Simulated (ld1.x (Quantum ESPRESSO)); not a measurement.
Pseudopotential generation for americium (Am): PAW, LDA (PZ), fully relativistic.

```
Element                 : americium (Am)
Generator               : ld1.x (Quantum ESPRESSO) 7.5
Type                    : PAW
Functional              : LDA (PZ)
Relativity              : fully relativistic
Frozen core             : [Xe] 4f14 5d10
Valence charge          : 17
Reference configuration : 5f7 6s2 6p6 6d0 7s1 7p0 (charge +1)
Partial waves           : 6s (bound): rcut 2.35, rcutus 2.60 bohr; 7s (bound): rcut 2.35, rcutus 2.60 bohr; 6p (bound): rcut 3.40, rcutus 3.70 bohr; 7p (bound, empty): rcut 3.40, rcutus 3.70 bohr; 6d (bound, empty): rcut 3.85, rcutus 4.10 bohr; 6d channel at 1.3 Ry: rcut 3.85, rcutus 4.10 bohr; 5f (bound): rcut 1.25, rcutus 1.70 bohr; 5f channel at -0.25 Ry: rcut 1.25, rcutus 1.70 bohr
Local potential         : all-electron potential smoothed inside 1.95 bohr (lloc = -1)
Core correction         : Bessel-smoothed model core, default radius (core density twice the valence density)
Augmentation charge     : PSQ, inside the norm-conserving radii
```

Open shells are filled in proportion to 2j + 1 (rel_dist='average').

All-electron outer shells of the reference configuration (LDA (PZ), scalar-relativistic, ld1.x):

| shell | level (eV) | outermost node (bohr) | outermost maximum (bohr) |
| --- | --- | --- | --- |
| 5p | -239.07 | 0.39 | 0.67 |
| 5d | -117.53 | 0.41 | 0.75 |
| 6s | -57.48 | 0.73 | 1.26 |
| 6p | -29.43 | 0.83 | 1.52 |
| 7s | -9.34 | 1.65 | 3.23 |
| 5f | -9.03 | 0.41 | 0.96 |
| 6d | -7.00 | 1.01 | 2.33 |
| 7p | -5.22 | 2.11 | 4.41 |

Does this generation succeed?

No. ld1.x (Quantum ESPRESSO) 7.5 stopped with "find_q: too many iterations": no Bessel wave vectors were found for the pseudised augmentation function at its matching radius.

Timing: the run behind this lasted 0.39 s of wall time on one thread (processor not recorded).
